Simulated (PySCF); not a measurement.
## Computed structure and properties of [La(MeCN)]3+

System: [La(MeCN)]3+ (singlet); start: template (C3v). Method: PySCF 2.14.0, RKS PBE0, La lcecp-1-SVP with ECP46, N def2-SVP, C def2-SVP, H def2-SVP; non-relativistic Hamiltonian with scalar-relativistic core potentials where named; density fitting; no spin-orbit coupling.

Input of the relaxation:

```python
mol = gto.M(atom='''
La     0.00001     0.00000    -0.89961
N     -0.00003    -0.00000     1.72039
C     -0.00004    -0.00000     2.88039
C     -0.00007    -0.00000     4.34039
H     -1.02775     0.00001     4.70367
H      0.51376    -0.89000     4.70370
H      0.51377     0.88999     4.70370''',
    basis={'La': 'lcecp-1-SVP', 'N': 'def2-SVP', 'C': 'def2-SVP', 'H': 'def2-SVP'},
    ecp={'La': 'lcecp-1-SVP'},
    charge=3, spin=0)
mf = dft.RKS(mol, xc='PBE0')
mf.grids.atom_grid = (50, 194)  # f atoms: unpruned, at least (60, 302)
mf = mf.density_fit()  # fitting sets: La AutoAux, N def2-universal-JKFIT, C def2-universal-JKFIT, H def2-universal-JKFIT
mf.conv_tol = 1e-08; mf.max_cycle = 55
mf.kernel(dm0)  # dm0: converged density of the start geometry
# quasi-Newton relaxation in Cartesian coordinates to a largest gradient under 0.00045 Eh/bohr, steps kept in the point group
```

Run from Python with OMP_NUM_THREADS=2; the lines above give its settings. Where DIIS fails, smearing, a level shift and second-order steps follow.
It took 20 s on 2 threads of AMD EPYC 7R43 64-Core Processor (Zen 3), with other jobs on the host, from the converged density of the start.

Course of the relaxation:

```
step  energy above end (eV)  largest force component within the symmetry (eV/Å)
   0                 0.6031                                               4.116
   1                 0.2853                                               2.073
   2                 0.0248                                               1.484
   3                 0.0026                                               0.326
   4                 0.0000                                               0.066
   5                 0.0000                                               0.007
```

Relaxed geometry (C3v):

```xyz
7

La    0.0000    0.0000   -0.5977
N     0.0000    0.0000    1.6780
C     0.0000    0.0000    2.8633
C    -0.0001    0.0000    4.2679
H    -1.0479    0.0000    4.6470
H     0.5238   -0.9075    4.6471
H     0.5239    0.9074    4.6471
```

```tsv
contact	Å
La1–N2 (MeCN)	2.276
```

On the finer grid (75, 302):

```yaml
HOMO: -23.70 eV
LUMO: -18.10 eV
Dipole_about_the_centre_of_mass: 3.73 D
Set_of_Mulliken_populations_of_La1_outside_the_core_potential: s 2.04, p 6.03, d 0.46, f 0.03
D3_BJ_dispersion_energy_not_in_the_energies: -0.131 eV
```

```csv
atom,Mulliken (e),Löwdin (e),spin (e)
La1,2.43,2.32,0.00
N2,-0.26,-0.18,0.00
C3,0.14,0.39,0.00
C4,-0.03,-0.02,0.00
H5,0.24,0.16,0.00
H6,0.24,0.16,0.00
H7,0.24,0.16,0.00
```

The large-core potential holds the 4f shell empty.

A rough frequency check found all modes real, so this is a minimum.

Taking off one MeCN (charge 0, singlet; the rest: singlet) in vacuum, both parts rigid, costs 6.58 eV; the small basis without counterpoise inflates it. Parting with an electron moved from the ligand to the metal can be far cheaper, even downhill.

Rigid scan of MeCN along the line from its metal:

```
distance to N2 (Å)  energy (eV)
              1.98        0.955
              2.08        0.370
              2.18        0.081
              2.28        0.000
              2.38        0.063
              2.48        0.221
              2.68        0.698
```

One start shape was tried, so this needn't be the lowest isomer.
